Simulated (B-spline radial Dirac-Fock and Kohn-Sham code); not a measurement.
Scattering functions of Ac⁵⁷⁺

System: the Ac⁵⁷⁺ ion in the configuration [Ar] 3d10 4s2 4p2.

The run's input, task.json:

```json
{"items": [{
  "Z": 89,
  "q": 57,
  "cfg": [[1, 0, 2], [2, 0, 2], [2, 1, 6], [3, 0, 2], [3, 1, 6], [3, 2, 10], [4, 0, 2], [4, 1, 2]],
  "A": 227,
  "rrms": 5.6697,
  "do": ["scatter"],
  "s": [0.0, 0.05, 0.1, 0.15, 0.2, 0.25, 0.3, 0.35, 0.4, 0.45, 0.5, 0.6, 0.7, 0.8, 0.9, 1.0, 1.1, 1.2, 1.4, 1.6, 1.8, 2.0, 2.5, 3.0, 3.5, 4.0, 5.0, 6.0],
  "pz": [0, 0.1, 0.2, 0.3, 0.4, 0.5, 0.6, 0.8, 1.0, 1.2, 1.4, 1.6, 1.8, 2.0, 2.5, 3.0, 4.0, 5.0, 7.0, 10.0, 15.0, 20.0, 30.0, 40.0, 60.0, 100.0],
  "hv_scatter": [1000, 2000, 8047.8, 10000, 17479.3, 20000, 500000, 1000000]
}]}
```

Launch: `python xray_run.py task.json out`

Model: relativistic Hartree-Fock (Dirac-Fock) wave functions, averaged over the configuration. Program: a radial B-spline solver. f₀ is the Fourier transform of the spherical electron density, S the Waller-Hartree incoherent function, and s = sin θ/λ. The electron scattering factor follows from the Mott-Bethe formula f_e = 0.023934 Å⁻¹·(Z − f₀)/s².

```tsv
s (Å⁻¹)	f₀	S	f_e (Å)
0	32.000	0.000	–
0.05	31.983	0.018	545.855
0.1	31.933	0.071	136.583
0.15	31.851	0.160	60.792
0.2	31.735	0.282	34.264
0.25	31.589	0.437	21.985
0.3	31.411	0.623	15.315
0.35	31.203	0.837	11.292
0.4	30.967	1.078	8.681
0.45	30.703	1.343	6.890
0.5	30.414	1.630	5.609
0.6	29.763	2.258	3.938
0.7	29.030	2.941	2.929
0.8	28.227	3.658	2.273
0.9	27.370	4.393	1.821
1	26.473	5.132	1.497
1.1	25.551	5.864	1.255
1.2	24.615	6.581	1.070
1.4	22.746	7.956	0.809
1.6	20.938	9.245	0.636
1.8	19.234	10.454	0.515
2	17.656	11.591	0.427
2.5	14.267	14.158	0.286
3	11.571	16.367	0.206
3.5	9.452	18.282	0.155
4	7.849	19.963	0.121
5	5.899	22.711	0.080
6	4.942	24.738	0.056
```

f₀ starts at the number of electrons, 32, and has fallen to half at s ≈ 2.24 Å⁻¹. The sum of ⟨r²⟩ over the electrons is 0.9045 bohr². For an ion f_e diverges as s goes to zero, because of the net charge.

Values without a named source are computed, but for edge energies of neutral atoms, which are taken from tables.
